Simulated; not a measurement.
Computed with an electronic-structure code on PBE0-D4/def2-TZVP structures; ΔE is electronic, products minus reactants. CBS: MP2 limit from def2 TZ/QZ plus the TZ coupled-cluster correction, frozen cores. This one scheme is used for every species. DFT in def2-TZVPP. Each species was taken in one conformer, which may not be the lowest.

Reaction (formal exchange of groups at the Si–S bond): `CO[SiH](F)S` + `NCC[SiH2]F` → `CO[SiH](F)CC[SiH2]F` + `NS`

Question: Is it downhill or uphill in electronic energy at CCSD(T)/CBS, and by how much? (Best estimate.)

Answer: The calculation gave: Uphill: ΔE = +95.0 kJ/mol.

Question: What do these levels give: CAM-B3LYP-D4, CCSD/def2-SVP, HF/def2-TZVPP, CCSD/def2-TZVPP, HF/def2-QZVPP, MP2/CBS(def2)? (Estimate.)

Answer: The calculation gave: CAM-B3LYP-D4 87.2, CCSD/def2-SVP 103.4, HF/def2-TZVPP 102.7, CCSD/def2-TZVPP 95.7, HF/def2-QZVPP 102.7, MP2/CBS(def2) 98.7 kJ/mol.

Largest T1 diagnostic among the species: 0.012.

At CCSD(T), def2-SVP lies +7.6 kJ/mol from the extrapolated value and def2-TZVPP +0.2 kJ/mol. Leaving LDA and LC-ωPBE aside and taking each functional with its dispersion term where it has one, the values, not all of them listed here, spread over 17.1 kJ/mol, from BLYP-D4 to PBE-QIDH. From BLYP to BHLYP (50 % exact exchange), in def2-TZVPP and without D4, ΔE moves by +4.3 kJ/mol.

Wall times of runs on species here (5 to 18 atoms): BLYP-D4/def2-TZVPP single point (4 runs), 0.55 to 15 s each on 2 to 4 threads, plus one NVIDIA H100 GPU for one of the runs; PBE0-D4/def2-TZVP vibrational analysis (3 runs), 9 s to 2.9 min each on 2 to 4 threads. They ran on various AMD EPYC, Arm Neoverse and Intel Xeon processors (where recorded). Some hosts and some GPUs were shared with other jobs. The program was a development build.
